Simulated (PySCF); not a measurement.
Mo(C5H4Me)2Cl2, C12H14Cl2Mo (singlet state).
SMILES: `C[c-]12->[Mo+2]3456789([Cl])([Cl])(<-[cH]([cH]->3[cH]->41)[cH]->52)<-[cH]1[cH]->6[cH]->7[c-]->8(C)[cH]->91`

The closed-shell ground state was solved at several levels (PySCF, density fitting, gas phase). Isolated species at its PBE0-D3(BJ)/def2-SVP geometry, gas phase. Atoms past krypton carry effective core potentials; spin–orbit coupling is left out.

```csv
level,basis functions,total energy (Eh),HOMO (eV),LUMO (eV),gap (eV),dipole (D)
PBE0/pcSseg-1 (def2-TZVP on Mo),362,-1453.4842,-5.29,-1.35,3.94,6.50
PBE0/def2-SVPD,440,-1452.9842,-5.34,-1.41,3.93,6.61
```

(1) Estimate the row for B3LYP/pcSseg-1 (def2-TZVP on Mo), a basis of 362 functions; the other rows only guide the guess.

(2) How far do the dipole and the HOMO energy spread over the levels?

Answers

(1) Total energy -1454.3908 Eh, HOMO -5.08 eV, LUMO -1.52 eV, gap 3.56 eV, dipole 6.45 D.

(2) The dipole runs from 6.45 to 6.61 D (mean 6.52 D) and the HOMO from -5.34 to -5.08 eV.

Wall time of the runs with 29 atoms in the input: B3LYP/pcSseg-1 Mo:def2-TZVP NMR shielding, 70 s; PBE0/pcSseg-1 Mo:def2-TZVP NMR shielding, 97 s; TDDFT PBE0/def2-SVPD, 2.6 min. They ran on 2 threads of AMD EPYC 9R45. This isn't a like-for-like benchmark. The hosts were shared with other jobs.
